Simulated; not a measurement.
Reactions of CH$_{3}$BBrCl (`CB(Cl)Br`).

Program: an electronic-structure code. Geometries: PBE0-D4/def2-TZVP. ΔE: electronic, gas phase. CCSD(T)/CBS adds triple-zeta CCSD(T) − MP2 to the extrapolated MP2 energy (def2 sets, frozen cores). This one scheme is used for every species, atoms too. Functionals use def2-TZVPP. Open shells (•) are unrestricted, without spin–orbit coupling. Spin–orbit coupling would lower the free atoms: clearly for Br. Elements past krypton have def2 core potentials. Bonds to Br, Ge, Se, Sn are less sure, by a few kJ/mol each and by 10 to 20 or more in all where they break to atoms, as the def2 sets lack core-valence functions. Scalar relativity is left out up to krypton. One conformer a species, not always the lowest.

```
                                                                     reaction  B2PLYP (kJ/mol)  HF/CBS(def2) (kJ/mol)  MP2/CBS(def2) (kJ/mol)  CCSD(T)/CBS(def2) (kJ/mol)
                                       `CB(Cl)Br` + CH₃NH₂ → `CNB(C)Cl` + HBr              -62                    -62                     -57                         -61
                                           `CB(Cl)Br` → `Cl[B]Br`• + `[CH3]`•              441                    337                     474                         457
     `CB(Cl)Br` + `[CH3][GeH]([OH])[SeH]` → `C[O][GeH]([CH3])[SeH]` + `ClBBr`              109                    103                     119                         112
                             `CB(Cl)Br` + acetic acid → `CB(Cl)OC(C)=O` + HBr              -22                    -33                     -13                         -21
                                                 `CB(Cl)Br` → `C[B]Cl`• + Br•              437                    320                     483                         461
                                        `CB(Cl)Br` + CH₃OH → `COB(C)Br` + HCl              -61                    -64                     -57                         -60
                                `CB(Cl)Br` + silanol → `[SiH3]OB(Cl)Br` + CH₄             -130                   -136                    -127                        -127
                                        `CB(Cl)Br` + CH₃SH → `CSB(C)Br` + HCl               -2                     12                     -10                          -8
`CB(Cl)Br` + `[F][Sn]([F])([Cl])[Cl]` → `CB(Cl)Cl` + `[F][Sn]([F])([Cl])[Br]`              -27                    -28                     -25                         -25
                                         `CB(Cl)Br` + HBr → `ClB(Br)Br` + CH₄              -59                    -48                     -67                         -59
```

Largest T1 diagnostic: 0.015, for `CC(=O)O`.

Wall-clock times of runs on species here (2 to 13 atoms): PBE0-D4/def2-TZVPP single point (24 runs), 0.2 to 15 s each on 2 to 4 threads, plus one NVIDIA H100 GPU for 2 of the runs; CCSD(T)/def2-TZVPP single point (24 runs), 0.25 s to 7.8 min each on 2 to 4 threads, plus one NVIDIA H100 GPU for 3 of the runs; PBE0-D4/def2-TZVP relaxation (24 runs), 0.65 to 87 s each on 2 to 4 threads, plus one NVIDIA H100 GPU for 2 of the runs; PBE0-D4/def2-TZVP vibrational analysis (20 runs), 1.5 s to 5.1 min each on 2 to 4 threads. They ran on various AMD EPYC, Arm Neoverse and Intel Xeon processors (where recorded). Some hosts and some GPUs were shared, so the times are rough. The program was a development build.
